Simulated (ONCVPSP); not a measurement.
**hafnium ONCV: all-electron and pseudo phase curves**

```
Element                 : hafnium (Hf)
Generator               : ONCVPSP 4.0.1
Type                    : optimised norm-conserving Vanderbilt (ONCV)
Functional              : PBE
Relativity              : scalar-relativistic
Frozen core             : [Kr] 4d10 4f14
Valence charge          : 12
Reference configuration : 5s2 5p6 5d1 (charge +3)
Partial waves           : 5s: rc 1.90 bohr, ncon 4, nbas 9, qcut 6 1/bohr, 2 projectors, debl 3.7 Ha; 5p: rc 2.25 bohr, ncon 5, nbas 8, qcut 6.1 1/bohr, 3 projectors, debl 1.1 Ha; 5d: rc 1.70 bohr, ncon 4, nbas 7, qcut 6.5 1/bohr, 2 projectors, debl 3.4 Ha
Local potential         : polynomial inside 1.20 bohr (lpopt 5, dvloc0 0 Ha)
Core correction         : polynomial model core, fcfact 0.25
```

In the s channel the program set the typed energies aside and used -3.464, 0.050 Ha. In the p channel the program set the typed energies aside and used -2.297, 0.050, 1.150 Ha.

The phase is arctan(r·R′/R) of the radial function R(r), unwrapped; energies in Ha, scanned from -5 to 5 Ha. A pole is an energy at which the radial function vanishes at the test radius. The pseudo phase is shifted by a multiple of π to meet the all-electron one at the reference energy, and phase errors are pseudo minus all-electron; the curves can meet again beyond the range given. Levels narrower than the energy grid can be missing from the lists of poles.

```json
{"channel": "s", "radius (bohr)": "1.92", "reference energy (Ha)": "-3.46", "poles, all-electron": "-3.20, 3.78", "poles, pseudo": "-3.20, 2.48, 4.14", "unbroken range about the reference energy with phases within 0.05 rad": "below 2.4", "phase error 1 Ha above the reference energy (rad)": "-0.000"}
{"channel": "p", "radius (bohr)": "2.29", "reference energy (Ha)": "-2.30", "poles, all-electron": "-2.12, 2.52", "poles, pseudo": "-2.12, 2.52", "unbroken range about the reference energy with phases within 0.05 rad": "the whole range", "phase error 1 Ha above the reference energy (rad)": "-0.000"}
{"channel": "d", "radius (bohr)": "1.73", "reference energy (Ha)": "-1.00", "poles, all-electron": "1.05", "poles, pseudo": "1.05", "unbroken range about the reference energy with phases within 0.05 rad": "below 4.7", "phase error 1 Ha above the reference energy (rad)": "-0.000"}
```

Note: no bound ghost flagged; GHOST(+) flagged for s at 75.0 eV.

Phases in the s channel:

```csv
E (Ha),all-electron,pseudo
-4.96,1.239,1.238
-4.72,1.198,1.198
-4.48,1.135,1.135
-4.24,1.018,1.018
-4.00,0.721,0.720
-3.76,-0.342,-0.343
-3.52,-1.266,-1.266
-3.28,-1.526,-1.526
-3.04,-1.640,-1.640
-2.80,-1.711,-1.711
-2.56,-1.765,-1.765
-2.32,-1.813,-1.814
-2.08,-1.863,-1.863
-1.84,-1.918,-1.919
-1.60,-1.984,-1.985
-1.36,-2.069,-2.070
-1.12,-2.186,-2.187
-0.88,-2.357,-2.359
-0.64,-2.620,-2.621
-0.40,-3.003,-3.004
-0.16,-3.449,-3.449
0.08,-3.818,-3.818
0.32,-4.066,-4.066
0.56,-4.227,-4.227
0.80,-4.335,-4.337
1.04,-4.412,-4.415
1.28,-4.470,-4.474
1.52,-4.515,-4.520
1.76,-4.550,-4.559
2.00,-4.580,-4.594
2.24,-4.605,-4.631
2.48,-4.627,-4.709
2.72,-4.646,-7.655
2.96,-4.663,-7.760
3.20,-4.678,-7.790
3.44,-4.693,-7.811
3.68,-4.707,-7.827
3.92,-4.720,-7.842
4.16,-4.733,-7.855
4.40,-4.746,-7.868
4.64,-4.760,-7.881
4.88,-4.773,-7.894
```

The ONCVPSP run behind this took 9.2 s on one thread (processor not recorded).
